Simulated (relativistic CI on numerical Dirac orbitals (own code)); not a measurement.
Calculated levels, Mt⁷⁴⁺

Calculated at this level of theory: Dirac-Coulomb-Breit CI, separate exchange-only KLI orbitals for each configuration, QED by a radiative potential, unscaled Slater integrals (own radial code, finite nucleus).

CI space (outside the closed core [Ar] 3d10): 4s²4p⁵, 4s²4p⁴4d, 4s4p⁶, 4s²4p⁴4f, 4s4p⁵4d, 4s4p⁵4f, 4s²4p³4d4f, 4s4p⁴4d², 4p⁶4d, 4p⁶4f, 4p⁵4d², 4p⁴4d³, 4p⁴4d²4f. Double excitations out of closed p, d and f shells are left out; levels of such configurations are missing from the list, as are those of other unlisted configurations, and high levels can miss mixing partners.

The lowest level is 4s²4p⁵ ²P°3/2, with 100 % of that term; Hund's rules for 4s²4p⁵ give ²P° with J = 3/2, in agreement.

```csv
No.,Configuration,Term,J,E (10³ cm⁻¹),%,Next component (%),Landé g,Lifetime (s)
1,4s²4p⁵,²P°,3/2,0.0,100,,1.320,
2,4s²4p⁴4d,⁴D,3/2,2248.8,33,33 ²D,1.180,7.75e-11
3,4s²4p⁴4d,⁴D,5/2,2300.6,33,27 ²F,1.147,2.72e-11
4,4s²4p⁴4d,⁴P,1/2,2303.8,52,25 ²P,1.779,7.57e-12
5,4s²4p⁴4d,²F,7/2,2315.3,38,29 ²G,1.095,7.30e-03
6,4s²4p⁴4d,²D,3/2,2447.7,67,18 ⁴F,0.817,4.99e-11
7,4s²4p⁴4d,²F,7/2,3433.2,49,41 ⁴D,1.242,6.12e-08
8,4s²4p⁴4d,⁴F,9/2,3447.7,67,33 ²G,1.248,6.37e-08
9,4s²4p⁴4d,²P,1/2,3514.8,63,21 ²S,1.099,1.11e-12
10,4s²4p⁴4d,²D,5/2,3634.1,56,21 ⁴P,1.202,7.15e-11
11,4s²4p⁴4d,²P,3/2,3719.3,44,33 ²D,1.205,3.11e-13
12,4s²4p⁴4d,²D,5/2,3770.6,63,18 ⁴D,1.195,2.24e-13
13,4s²4p⁴4f,²F°,5/2,6139.6,44,39 ⁴F°,0.986,6.41e-13
14,4s²4p⁴4f,⁴D°,3/2,6168.1,40,36 ²D°,0.884,6.33e-13
15,4s²4p⁴4f,⁴D°,1/2,6172.2,61,31 ²P°,0.250,7.41e-13
16,4s²4p⁴4f,⁴F°,7/2,6190.2,33,30 ²G°,1.068,6.05e-13
17,4s²4p⁴4f,²G°,9/2,6200.0,38,31 ²H°,1.059,5.68e-13
18,4s²4p⁴4f,²F°,5/2,6338.6,61,18 ⁴G°,0.886,5.85e-13
19,4s²4p⁵,²P°,1/2,6440.2,92,6 4s²4p⁴4f ⁴D°,0.606,4.19e-12
20,4s²4p⁴4f,²G°,9/2,6537.3,49,40 ⁴F°,1.188,1.09e-12
21,4s²4p⁴4f,⁴G°,11/2,6548.5,67,33 ²H°,1.201,1.05e-12
22,4s²4p⁴4f,²D°,3/2,6597.2,52,30 ²P°,1.004,1.24e-12
23,4s²4p⁴4f,²F°,7/2,6625.7,62,18 ⁴F°,1.137,1.29e-12
24,4s²4p⁴4f,²D°,5/2,6660.3,48,30 ²F°,1.099,1.28e-12
25,4s²4p⁴4f,²F°,7/2,6726.7,61,18 ⁴D°,1.138,1.09e-12
26,4s4p⁶,²S,1/2,8148.1,88,5 4s²4p⁴4d ²S,1.966,5.60e-14
27,4s²4p³4d4f,²H,9/2,8371.0,28,28 ⁴I,0.900,
28,4s²4p³4d4f,⁴H,7/2,8391.8,34,24 ²G,0.853,
29,4s²4p³4d4f,⁴G,5/2,8458.4,50,21 ²F,0.617,
30,4s²4p³4d4f,⁴D,1/2,8459.7,41,31 ²P,0.373,
31,4s²4p³4d4f,²D,3/2,8471.8,25,24 ⁴F,0.935,
32,4s²4p³4d4f,²I,11/2,8475.1,27,17 ⁴I,0.977,
33,4s²4p³4d4f,²F,5/2,8475.1,24,19 ⁴F,1.001,
34,4s²4p³4d4f,²G,7/2,8505.3,24,21 ²F,1.016,
35,4s²4p³4d4f,⁴G,5/2,8564.9,30,24 ²F,0.863,
36,4s²4p³4d4f,⁴F,3/2,8574.4,34,21 ²D,0.664,
37,4s²4p³4d4f,⁴G,7/2,8574.5,23,23 ²G,0.950,
38,4s²4p⁴4d,⁴D,1/2,8599.7,75,14 ²P,0.246,4.81e-12
39,4s²4p³4d4f,²H,9/2,8614.3,26,20 ²G,1.008,
40,4s²4p³4d4f,²D,3/2,8662.0,22,17 ²P,1.119,
41,4s²4p⁴4d,⁴F,3/2,8687.3,28,23 ⁴D,0.814,8.06e-12
42,4s²4p³4d4f,²D,5/2,8692.2,21,17 ²F,1.150,
43,4s²4p³4d4f,⁴P,1/2,8709.7,31,24 ²P,1.604,
44,4s²4p⁴4d,⁴F,5/2,8717.5,45,31 ²F,0.983,8.85e-13
45,4s²4p⁴4d,²G,7/2,8734.2,56,23 ²F,0.989,1.64e-10
46,4s²4p³4d4f,²H,11/2,8860.7,25,23 ⁴G,1.135,
47,4s²4p³4d4f,²G,9/2,8879.9,23,19 ⁴G,1.130,
48,4s²4p³4d4f,²G,7/2,8883.3,22,21 ²F,1.061,
49,4s²4p³4d4f,²D,5/2,8921.9,20,20 ²F,1.070,
50,4s²4p³4d4f,²P,3/2,8923.6,22,22 ⁴D,1.290,
51,4s²4p³4d4f,²G,9/2,8930.9,26,21 ⁴G,1.113,
52,4s²4p³4d4f,⁴I,13/2,8955.0,25,23 ²I,1.104,
53,4s²4p⁴4d,²D,5/2,8956.0,38,28 ²F,1.114,3.25e-14
54,4s²4p³4d4f,⁴H,9/2,8956.4,20,19 ⁴G,1.081,
55,4s²4p³4d4f,²F,7/2,8956.6,24,21 ⁴F,1.182,
56,4s²4p³4d4f,²D,5/2,8970.7,19,18 ⁴D,1.186,
57,4s²4p³4d4f,²H,11/2,8971.1,27,22 ⁴H,1.057,
58,4s²4p³4d4f,⁴D,7/2,8974.0,31,17 ²F,1.276,
59,4s²4p⁴4d,²P,3/2,8976.1,34,32 ²D,1.201,2.95e-14
60,4s²4p⁴4d,²P,1/2,8996.9,34,29 ⁴P,1.720,1.79e-14
61,4s²4p³4d4f,²F,5/2,9036.4,25,22 ²D,1.103,
62,4s²4p³4d4f,²G,7/2,9065.3,29,21 ⁴G,0.954,
63,4s²4p³4d4f,²D,3/2,9075.5,29,20 ²P,1.061,
64,4s²4p³4d4f,²P,1/2,9110.8,33,25 ⁴P,1.220,
65,4s²4p³4d4f,⁴G,9/2,9638.9,25,20 ²G,1.120,
66,4s²4p³4d4f,⁴H,11/2,9660.8,25,23 ²H,1.112,
67,4s²4p³4d4f,⁴F,7/2,9670.8,22,16 ²F,1.182,
68,4s²4p³4d4f,⁴D,5/2,9714.0,21,16 ⁴F,1.225,
69,4s²4p³4d4f,⁴D,1/2,9752.4,54,33 ²P,0.348,
70,4s²4p³4d4f,⁴D,3/2,9756.4,16,16 ⁴F,1.194,
```

Energies count from the lowest computed level; ° marks odd parity; lifetimes are radiative, by E1, M1, E2, M2, E3 decay to levels of this space only; some are left blank where a channel outside the calculation adds to the decay or the decay crosses a small, uncertain gap.

The mean weight of the leading LS term, summed over parents, in these 70 levels is 40 %, and that of the leading jj configuration (from the same eigenvectors) 96 %, so jj coupling describes them better and the LS labels are nominal.

At this charge energies of transitions that change n are usually good to better than 1 %, and those within a shell (Δn = 0) to a few per cent.

LS names give the leading component of a level, which can be under half, so a name can repeat, a term be missing and a line seem to break the LS rules.

Run time: the calculation behind this took 2.3 s (wall time) on one thread of Arm Neoverse N1. The host was shared with other jobs, which can slow a run.
